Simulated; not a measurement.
`C[S][In]([Cl])[Cl]` + HCl → `[Cl][In]([Cl])[Cl]` + CH₃SH at 700 K and 1 bar (ligand exchange at the In–S bond).

Isolated molecules relaxed with PBE0-D4/def2-TZVP; ΔE leaves out vibrations. CBS: MP2 limit from def2 TZ/QZ plus the TZ coupled-cluster correction, frozen cores. This one scheme is used for every species. def2 core potentials past Kr. For In outer-core shells are correlated without core-valence functions, which leaves a few kJ/mol of doubt a bond. One conformer a species, not always the lowest.

```
             species  CCSD(T)/CBS energy (Eh)  H − E (kJ/mol)  S (J/(mol·K))
`C[S][In]([Cl])[Cl]`              -1547.13996           183.8          517.8
                 HCl               -460.38127            38.4          211.8
`[Cl][In]([Cl])[Cl]`              -1569.29867            59.1          409.1
               CH₃SH               -438.22835           160.2          309.0
```

H − E and S are ideal-gas, rigid-rotor, harmonic terms from PBE0-D4/def2-TZVP, for one conformer and one mirror image of each species. 1 Eh = 2625.50 kJ/mol, R = 8.31446 J/(mol·K).

Problem. By hand: ΔE, ΔH, ΔS and ΔG.

Solution. ΔE = (-1569.29867) + (-438.22835) − (-1547.13996) − (-460.38127) = -0.00579 Eh = -15.2 kJ/mol. Δ(H − E) = 59.1 + 160.2 − 183.8 − 38.4 = -2.9, so ΔH = -18.1 kJ/mol. ΔS = 409.1 + 309.0 − 517.8 − 211.8 = -11.5 J/(mol·K). ΔG = -18.1 − 700 × (-11.5)/1000 = -10.1 kJ/mol.

Problem. By hand: the equilibrium constant, and the temperature at which ΔG would vanish if ΔH and ΔS stayed fixed.

Solution. log₁₀ K = −ΔG/(RT ln 10) = 0.8. ΔG = 0 at ΔH/ΔS = 1574 K, though so small a ΔS makes that figure unsure.

TΔS isn't small against ΔH here. A doubt of 5 kJ/mol in ΔE shifts log₁₀ K by 0.4 here. Other conformers and mirror images would add mixing entropy, several J/(mol·K) or more a flexible species. Modes under 60 cm⁻¹, often nearly free rotors, make the harmonic entropy too high. These are equilibria of isolated gas molecules and say nothing of rates. Largest T1 diagnostic: 0.013 (customary marks: 0.02 for closed shells, 0.045 for open ones).

Wall times of runs on species here (2 to 8 atoms): PBE0-D4/def2-TZVP relaxation (4 runs), 0.65 to 99 s each; PBE0-D4/def2-TZVP vibrational analysis (4 runs), 1.5 s to 2.8 min each. They ran on 2 to 4 threads of Arm Neoverse V2 or Intel Xeon 6975P-C (where recorded). Some hosts were shared, so the times are rough. The program was a development build.
